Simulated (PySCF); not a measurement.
**Bh⁷⁸⁺: ionisation energy**

Bh⁷⁸⁺ [Ar] 3d10 4s1 [4s1/2^1, M_J = 1/2] → Bh⁷⁹⁺ [Ar] 3d10, as a difference of total energies. All numbers are calculated (PySCF 2.14, the two-component X2C-1e Hamiltonian, in an uncontracted even-tempered set (15 s from 18 bohr⁻², ratio 2.8; 14 p from 23 bohr⁻², ratio 2.8; 8 d from 41 bohr⁻², ratio 2.8; 4 f from 88 bohr⁻², ratio 3)). Correlated levels: [Ne] frozen; the 60 highest virtual spinors dropped. "Screened" scales the spin-orbit matrix elements by Boettger's factors to mimic the two-electron term; Breit and QED terms are absent.

| method | ionisation energy (eV) |
| --- | --- |
| GHF (spin-free) | 7107.7 |
| GMP2 (spin-free) | 7109.3 |
| GHF (screened spin-orbit) | 7103.7 |
| GMP2 (screened spin-orbit) | 7105.2 |

Breit and QED terms and the two-electron picture change are absent.

For comparison: 7140 ± 120 eV (theoretical estimate listed by NIST; NIST Atomic Spectra Database, ionization energies).
